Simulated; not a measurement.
Question: U38+, configuration [Kr] 4d10 4f8. Calculated with a radial shooting solver on a logarithmic mesh with Libxc functionals: Dirac Kohn-Sham, PBE, spin-unpolarised, spherical densities, finite nucleus; open shells fill j = l - 1/2 first; Fermi nuclear charge, rms radius 5.8571 fm. Some entries of the table are withheld. Estimate them.

orbital  occ.  eigenvalue (Ry)  <1/r> (bohr^-1)
1s1/2       2        -8604.915            122.4
2s1/2       2        -1691.782              (1)
2p1/2       2        -1636.903            30.96
2p3/2       4        -1355.463            22.79
3s1/2       2        -503.1630            11.31
3p1/2       2        -477.9668            11.23
3p3/2       4        -412.6558            9.072
3d3/2       4        -372.3432            8.968
3d5/2       6        -359.0577            8.534
4s1/2       2        -197.6431            5.018
4p1/2       2        -186.2099              (2)
4p3/2       4        -167.6450              (3)
4d3/2       4        -149.3895              (4)
4d5/2       6        -145.7961              (5)
4f5/2       6              (6)            3.691
4f7/2       2              (7)            3.637
5s1/2       0        -102.6796            2.618
5p1/2       0        -97.50580            2.554
5p3/2       0        -90.75039            2.283

Answer: 
(1) 2s1/2 <1/r> (bohr^-1): 30.97
(2) 4p1/2 <1/r> (bohr^-1): 4.924
(3) 4p3/2 <1/r> (bohr^-1): 4.195
(4) 4d3/2 <1/r> (bohr^-1): 4.047
(5) 4d5/2 <1/r> (bohr^-1): 3.899
(6) 4f5/2 eigenvalue (Ry): -122.5308
(7) 4f7/2 eigenvalue (Ry): -121.5046

Timing: the run behind this needed 0.15 s of wall time on one thread (processor not recorded).
